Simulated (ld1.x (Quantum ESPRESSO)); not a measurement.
Pseudopotential generation for Sm: ultrasoft, PBE, scalar-relativistic.

```json
{"Element": "Sm", "Generator": "ld1.x (Quantum ESPRESSO) 7.5", "Type": "ultrasoft", "Functional": "PBE", "Relativity": "scalar-relativistic", "Frozen core": "[Kr] 4d10 5s2", "Valence charge": "14", "Reference configuration": "4f5 5p6 5d0 6s0 6p0 (charge +3)", "Partial waves": "6s (bound, empty): rcut 2.70, rcutus 3.45 bohr; 6s channel at 3.15 Ry: rcut 2.70, rcutus 3.45 bohr; 5p (bound): rcut 2.50, rcutus 2.80 bohr; 6p (bound, empty): rcut 2.50, rcutus 2.80 bohr; 5d (bound, empty): rcut 2.95, rcutus 3.40 bohr; 5d channel at 2.4 Ry: rcut 2.95, rcutus 3.40 bohr; 4f (bound): rcut 0.70, rcutus 0.90 bohr; 4f channel at -1.75 Ry: rcut 0.70, rcutus 0.90 bohr", "Local potential": "all-electron potential smoothed inside 2.15 bohr (lloc = -1)", "Core correction": "Bessel-smoothed model core inside 0.45 bohr", "Augmentation charge": "PSQ, radius 0.70 bohr"}
```

(1) Is the overlap operator S = 1 + Σ q|β⟩⟨β| positive definite (Bessel basis up to 400 Ry)?

Results:

(1) No: its lowest eigenvalue is -0.134, in the p channel, so the generalised eigenproblem breaks down once the basis is large enough.

Test run stopped at test 1 of 7 (negative rho).

The ghost test of this file was not conclusive. Its overlap operator is not positive definite in a basis up to 400 Ry (lowest eigenvalue s -0.03, p -0.13), so the file is unfit for use: the generalised eigenproblem breaks down once the basis is large enough, and its test numbers describe a broken file.

Cost: the calculation behind this took 1.8 s of wall time on one thread (processor not recorded).
